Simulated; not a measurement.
Ar V, 14 electrons, occupied as [He] 2s2 2p5 3s2 3p3 (not the ground configuration). Calculated with a radial shooting solver on a logarithmic mesh with Libxc functionals: non-relativistic Kohn-Sham, PBE, spin-polarised, spherical densities, point nucleus; open shells are filled with parallel spins first.

X-ray form factor f0, the Fourier transform of the density (f0(0) = 14):

| sin(theta)/lambda (1/angstrom) | f0 (electrons) |
|---|---|
| 0.05 | 13.817 |
| 0.1 | 13.298 |
| 0.15 | 12.520 |
| 0.2 | 11.591 |
| 0.25 | 10.616 |
| 0.3 | 9.683 |
| 0.4 | 8.133 |
| 0.5 | 7.056 |
| 0.6 | 6.311 |
| 0.8 | 5.208 |
| 1 | 4.214 |
| 1.25 | 3.146 |
| 1.5 | 2.383 |
| 2 | 1.605 |

Time and hardware: the calculation behind this took 0.07 s (wall time) on one thread (processor not recorded).
